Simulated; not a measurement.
`CB(Cl)CF` + HI → `FCI` + `CBCl` at 700 K and 1 bar (substitution at a C–B bond).

Computed with an electronic-structure code on PBE0-D4/def2-TZVP structures; ΔE is electronic, products minus reactants. CBS: MP2 limit from def2 TZ/QZ plus the TZ coupled-cluster correction, frozen cores. Elements past krypton have def2 core potentials. For I outer-core shells are correlated without core-valence functions, which leaves a few kJ/mol of doubt a bond. One conformer a species, not always the lowest.

```
   species  CCSD(T)/CBS energy (Eh)  H − E (kJ/mol)  S (J/(mol·K))
`CB(Cl)CF`               -663.52447           259.3          456.0
        HI               -298.03592            34.6          231.7
     `FCI`               -436.46970           116.4          337.5
    `CBCl`               -525.07110           179.3          357.9
```

H − E and S are ideal-gas, rigid-rotor, harmonic terms from PBE0-D4/def2-TZVP, for one conformer and one mirror image of each species. 1 Eh = 2625.50 kJ/mol, R = 8.31446 J/(mol·K).

**Question.** By hand: ΔE, ΔH, ΔS and ΔG.

**Answer.** ΔE = (-436.46970) + (-525.07110) − (-663.52447) − (-298.03592) = 0.01959 Eh = 51.4 kJ/mol. Δ(H − E) = 116.4 + 179.3 − 259.3 − 34.6 = 1.8, so ΔH = 53.2 kJ/mol. ΔS = 337.5 + 357.9 − 456.0 − 231.7 = 7.7 J/(mol·K). ΔG = 53.2 − 700 × (7.7)/1000 = 47.8 kJ/mol.

**Question.** By hand: the equilibrium constant, and the temperature at which ΔG would vanish if ΔH and ΔS stayed fixed.

**Answer.** log₁₀ K = −ΔG/(RT ln 10) = -3.6. ΔG = 0 at ΔH/ΔS = 6909 K, far beyond where these terms or the molecules hold.

The number of gas molecules stays the same, so ΔS is small and ΔH decides. A doubt of 5 kJ/mol in ΔE shifts log₁₀ K by 0.4 here. Other conformers and mirror images would add mixing entropy, several J/(mol·K) or more a flexible species. Modes under 60 cm⁻¹, often nearly free rotors, make the harmonic entropy too high. These are equilibria of isolated gas molecules and say nothing of rates. Largest T1 diagnostic: 0.011 (customary marks: 0.02 for closed shells, 0.045 for open ones).

Wall times of runs on species here (2 to 10 atoms): PBE0-D4/def2-TZVP relaxation (4 runs), 2 to 60 s each; PBE0-D4/def2-TZVP vibrational analysis (4 runs), 3.6 s to 1.8 min each. They ran on 2 to 4 threads of Intel Xeon Platinum 8488C (where recorded). Some hosts were shared, and the program was a development build.
